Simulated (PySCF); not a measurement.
Species: ZrCl4(en), C2H8Cl4N2Zr (singlet state).
Bonds: Zr1–Cl2, Zr1–Cl3, Zr1–N4, Zr1–N7, Zr1–Cl16, Zr1–Cl17, N4–C5, C5–C6, C6–N7. Hydrogens: H8, H9 on N4; H10, H11 on C5; H12, H13 on C6; H14, H15 on N7.

Computed by this run: PBE0-D3(BJ)/def2-SVP geometry optimisation, gas phase, def2 core potentials past Kr in PySCF 2.14.0; density fitting, grid level 1; the optimiser is geomeTRIC in internal coordinates, started from a GFN2-xTB structure with every atom displaced at random (about 0.03 Å).

Step 1: E = -56524.6347 eV
```
atom  x, y, z in Å  |  force x, y, z in eV/Å
Zr1    -1.1968   -1.2884    0.0201   -1.020   0.127  -0.233
Cl2    -0.9032   -0.9260    2.3935    0.125   0.086   0.042
Cl3    -0.8922   -0.9201   -2.3681    0.158  -0.055   0.072
N4      1.1594   -0.8715    0.0298   -0.949   0.225  -0.026
C5      1.4387    0.5020   -0.3770    0.260   0.522   0.959
C6      0.4789    1.4551    0.3444    0.108  -0.367  -0.368
N7     -0.8903    1.0947   -0.0216   -0.407   0.045   0.260
H8      1.4299   -1.0618    0.9921    0.224  -0.071   0.048
H9      1.5349   -1.5692   -0.5970    0.437  -0.203  -0.191
H10     2.4664    0.7945   -0.0902   -0.009  -0.014  -0.356
H11     1.2892    0.5920   -1.4537    0.137  -0.079  -0.297
H12     0.5819    1.3100    1.4321   -0.021   0.173  -0.054
H13     0.7173    2.4979    0.0790    0.068   0.012   0.125
H14    -1.1498    1.4278   -0.9525    0.164  -0.107  -0.050
H15    -1.5824    1.4962    0.6172    0.170  -0.027   0.044
Cl16   -3.5637   -0.9176   -0.0292    0.335   0.053   0.043
Cl17   -0.9467   -3.6163    0.0413    0.222  -0.320  -0.017
```

Step 2: E = -56524.7089 eV
```
atom  x, y, z in Å  |  force x, y, z in eV/Å
Zr1    -1.2414   -1.2920    0.0030   -0.228  -0.110  -0.170
Cl2    -0.8161   -0.8729    2.3523   -0.107  -0.042   0.226
Cl3    -0.8933   -0.9905   -2.3817    0.120   0.082   0.111
N4      1.1228   -0.8650    0.0295   -0.192  -0.065  -0.243
C5      1.4421    0.5120   -0.3550   -0.133   0.023   0.186
C6      0.4746    1.4506    0.3490    0.021  -0.023  -0.177
N7     -0.9043    1.0892   -0.0015    0.044  -0.018  -0.039
H8      1.4075   -1.0618    0.9898    0.073  -0.074  -0.042
H9      1.5445   -1.5501   -0.5991    0.148   0.062   0.075
H10     2.4759    0.7914   -0.0937    0.040  -0.023  -0.083
H11     1.3160    0.5871   -1.4449    0.060   0.028  -0.020
H12     0.5728    1.3254    1.4360    0.025   0.071   0.047
H13     0.7188    2.4941    0.0927   -0.042   0.042   0.031
H14    -1.1540    1.4197   -0.9348    0.036  -0.021  -0.054
H15    -1.5759    1.4984    0.6489    0.044   0.016   0.034
Cl16   -3.5728   -0.9001   -0.0567   -0.035   0.093   0.075
Cl17   -0.9457   -3.6359    0.0265    0.127  -0.041   0.043
```

Step 3: E = -56524.6216 eV
```
atom  x, y, z in Å  |  force x, y, z in eV/Å
Zr1    -1.2844   -1.3014    0.0456    0.541  -0.299   0.313
Cl2    -1.0267   -1.0062    2.4569    0.196   0.141  -0.386
Cl3    -0.7125   -0.8804   -2.2613   -0.326  -0.125  -0.631
N4      1.0896   -0.8664   -0.0057    0.582  -0.182   0.282
C5      1.4374    0.5176   -0.3647   -0.297  -0.363  -0.609
C6      0.4769    1.4540    0.3244   -0.135   0.201   0.107
N7     -0.9106    1.0777    0.0057    0.405   0.003   0.067
H8      1.4312   -1.0863    0.9343    0.012  -0.016  -0.014
H9      1.5569   -1.5161   -0.6549   -0.321   0.162   0.302
H10     2.4855    0.7787   -0.1639    0.081  -0.019   0.271
H11     1.3128    0.5756   -1.4649   -0.032   0.135   0.286
H12     0.5839    1.3819    1.4134    0.073  -0.076   0.162
H13     0.7138    2.4954    0.0512   -0.103   0.036  -0.046
H14    -1.1377    1.3721   -0.9451   -0.160  -0.037   0.025
H15    -1.5639    1.5184    0.6491   -0.085   0.120   0.036
Cl16   -3.5778   -0.8598   -0.0117   -0.438   0.111  -0.113
Cl17   -0.9029   -3.6554    0.0517    0.007   0.207  -0.051
```

Step 4: E = -56524.7247 eV
```
atom  x, y, z in Å  |  force x, y, z in eV/Å
Zr1    -1.2565   -1.2962    0.0250    0.044  -0.162   0.077
Cl2    -0.9183   -0.9491    2.4107    0.060   0.074  -0.154
Cl3    -0.8095   -0.9237   -2.3260   -0.075  -0.050  -0.204
N4      1.1122   -0.8682    0.0150   -0.007  -0.062  -0.016
C5      1.4366    0.5127   -0.3623   -0.112  -0.105  -0.073
C6      0.4760    1.4539    0.3375   -0.059  -0.006  -0.080
N7     -0.9042    1.0848   -0.0050    0.136   0.014   0.070
H8      1.4181   -1.0751    0.9680    0.073  -0.040  -0.037
H9      1.5484   -1.5395   -0.6244   -0.030   0.107   0.177
H10     2.4764    0.7858   -0.1247    0.058  -0.021   0.031
H11     1.3064    0.5815   -1.4558    0.036   0.054   0.114
H12     0.5756    1.3505    1.4264    0.049   0.012   0.079
H13     0.7184    2.4959    0.0716   -0.060   0.031   0.013
H14    -1.1421    1.4004   -0.9467   -0.034  -0.055  -0.010
H15    -1.5729    1.5067    0.6383   -0.003   0.067   0.044
Cl16   -3.5747   -0.8777   -0.0282   -0.151   0.084  -0.014
Cl17   -0.9185   -3.6431    0.0409    0.074   0.059  -0.017
```

Problem. Estimate the geometry and energy of step 5. (The exact step hangs on the optimiser's Hessian estimate; all steps are aligned on step 4, rigid shifts and turns removed.)

Solution. E = -56524.7409 eV, largest force 0.096 eV/Å
```
atom  x, y, z in Å  |  force x, y, z in eV/Å
Zr1    -1.2595   -1.3005    0.0119   -0.064  -0.051  -0.012
Cl2    -0.9026   -0.9000    2.3853    0.019  -0.022  -0.060
Cl3    -0.8519   -0.9553   -2.3588   -0.022   0.013   0.021
N4      1.1117   -0.8734    0.0154   -0.040  -0.011  -0.025
C5      1.4373    0.5093   -0.3538   -0.034  -0.037  -0.055
C6      0.4753    1.4528    0.3421   -0.021  -0.005   0.004
N7     -0.9038    1.0834    0.0000    0.090  -0.025   0.023
H8      1.4198   -1.0832    0.9669    0.020  -0.021  -0.010
H9      1.5611   -1.5391   -0.6168   -0.013   0.050   0.064
H10     2.4786    0.7770   -0.1101    0.008  -0.009   0.024
H11     1.3168    0.5877   -1.4459    0.014   0.024   0.035
H12     0.5780    1.3514    1.4332    0.009   0.009   0.001
H13     0.7093    2.4979    0.0792   -0.009  -0.006  -0.013
H14    -1.1461    1.3981   -0.9411   -0.014  -0.018  -0.008
H15    -1.5672    1.5079    0.6486   -0.009   0.007  -0.009
Cl16   -3.5881   -0.8715   -0.0264    0.007   0.041   0.002
Cl17   -0.8971   -3.6432    0.0306    0.060   0.061   0.018
```

The energy changes by -0.0161 eV. The first-order estimate −F·Δx gives -0.0299 eV and the mean of the old and new forces, exact on a quadratic surface, -0.0169 eV. The step makes an angle of 57° with the force vector and moves no atom by more than 0.062 Å.

The cost below is that of the whole optimisation. The run took 5.7 min on one thread of an Arm Neoverse V1, shared host with 32 logical CPUs at a one-minute load of 18, and the process peaked at 1.2 GiB of memory.
